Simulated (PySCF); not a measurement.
B(Me)2(OSiH3) (C₂H₉BOSi), SMILES CB(O[SiH3])C. Atoms are numbered in the order given.

```xyz
14

B      0.1141     0.0841     0.9312
C      0.1457    -0.6612     2.3163
H     -0.3417    -1.6471     2.2893
H     -0.2837    -0.0580     3.1329
H      1.2047    -0.8247     2.5930
C      0.3594     1.6417     0.8144
H      0.7573     1.9737    -0.1592
H      1.0105     2.0326     1.6122
H     -0.6168     2.1476     0.9443
O     -0.1473    -0.6682    -0.1880
Si    -0.2388    -0.2866    -1.8170
H      1.0884     0.1705    -2.3250
H     -1.2517     0.7850    -2.0513
H     -0.6470    -1.5241    -2.5337
```

Geometry: r2SCAN-D4/def2-SVP. The structure was generated by enumeration, and PubChem lists no compound with its InChIKey, so it may never have been made. Other conformers were not sampled.

These are PySCF with PBE/def2-TZVP values and carry that method's errors.

ESP charges are fitted to the potential on shells at 1.4 to 2.0 van der Waals radii. Atomic charges (e):

| atom | Mulliken | meta-Löwdin | ESP fit | IAO | Löwdin |
|---|---|---|---|---|---|
| B1 | 0.21 | 0.33 | 0.86 | 0.40 | -0.74 |
| C2 | -0.43 | -0.48 | -0.85 | -0.60 | -0.26 |
| H3 | 0.13 | 0.13 | 0.19 | 0.16 | 0.14 |
| H4 | 0.13 | 0.13 | 0.19 | 0.16 | 0.15 |
| H5 | 0.13 | 0.14 | 0.18 | 0.17 | 0.16 |
| C6 | -0.46 | -0.48 | -0.78 | -0.60 | -0.27 |
| H7 | 0.12 | 0.12 | 0.17 | 0.15 | 0.14 |
| H8 | 0.13 | 0.13 | 0.17 | 0.16 | 0.15 |
| H9 | 0.14 | 0.14 | 0.17 | 0.17 | 0.16 |
| O10 | -0.25 | -0.55 | -0.45 | -0.59 | 0.28 |
| Si11 | 0.23 | 0.68 | 0.31 | 0.81 | 0.20 |
| H12 | -0.03 | -0.10 | -0.06 | -0.13 | -0.04 |
| H13 | -0.03 | -0.10 | -0.06 | -0.13 | -0.04 |
| H14 | -0.03 | -0.09 | -0.04 | -0.12 | -0.04 |

Task: Give the Mayer and Wiberg (Löwdin basis) orders of the bonds. (Estimate from the structure and the level; the computed values follow.)

Result: 
| bond | Mayer | Wiberg |
|---|---|---|
| B1–C2 | 1.05 | 1.32 |
| C2–H3 | 0.95 | 0.87 |
| C2–H4 | 0.95 | 0.86 |
| C2–H5 | 0.93 | 0.84 |
| B1–C6 | 1.03 | 1.30 |
| C6–H7 | 0.95 | 0.86 |
| C6–H8 | 0.95 | 0.86 |
| C6–H9 | 0.93 | 0.84 |
| B1–O10 | 1.29 | 1.83 |
| O10–Si11 | 1.14 | 1.43 |
| Si11–H12 | 0.93 | 0.96 |
| Si11–H13 | 0.94 | 0.95 |
| Si11–H14 | 0.95 | 0.97 |
